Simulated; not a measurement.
Relaxed structures of CH3OSSi (charge -1), closed shell (PBE0-D4/def2-TZVPD; forces vanish, vibrations not checked; lower isomers may exist, and structures with a doubtful reference or unclear bonds are left out; Å). Program: an electronic-structure code. Basis: def2-TZVPPD. Cores are frozen in the correlated methods.

Q: Rank them by CCSD(T) energy, lowest first, and give each one's height above the lowest. Links in brackets join atoms within 1.22 times the sum of their covalent radii (1.1 for two metals). (An estimate is asked for; the value comes from the calculation.)
A.
CH₃OSSi ([OH][Si][CH][SH]), total charge -1
```
7
angstrom
O -0.7560 0.9957 -1.1144
Si -0.0301 0.8950 0.4195
C 0.7095 -0.7187 0.4356
S 0.5132 -1.9014 -0.8576
H -0.6120 0.1557 -1.5823
H 1.6320 -1.7549 -1.6186
H 1.2473 -1.0958 1.3047
```
B.
CH₃OSSi ([OH][SiH][CH][S]), total charge -1
```
7
angstrom
O -1.0469 1.0592 -0.9727
Si -0.0949 0.9680 0.4199
C 0.7450 -0.6376 0.3362
S 0.9441 -1.5043 -1.0886
H -0.8192 0.2790 -1.5087
H -1.0355 0.8152 1.6023
H 1.3074 -0.9795 1.2116
```
C.
CH₃OSSi ([O][SH][CH][SiH]), total charge -1
```
7
angstrom
O -0.1014 2.2523 0.2994
Si 0.4470 -1.6353 -0.9553
C 0.7604 -0.3275 0.1965
S -0.3379 0.8605 0.8214
H -1.0030 -1.2114 -1.3080
H -1.3832 0.3338 0.1033
H 1.7164 -0.2565 0.7193
```

A: Computed: B (0.00 kcal/mol), A (3.17 kcal/mol), C (58.39 kcal/mol). Heights count from the lowest.

T1 diagnostic: at most 0.027. The restricted Hartree–Fock reference is unstable towards an unrestricted one at one or more of these structures.

For scale, one of the runs: CCSD(T)/def2-TZVPPD, 227 basis functions, launched by `dft run in.yaml --threads 2 --pin off --events-out ev --progress --plain --max-ram 4352MiB`. The run took 2.7 min on 2 CPU threads of an Intel Xeon Platinum 8259CL (shared host), with 3.6 GiB of host memory at its peak.
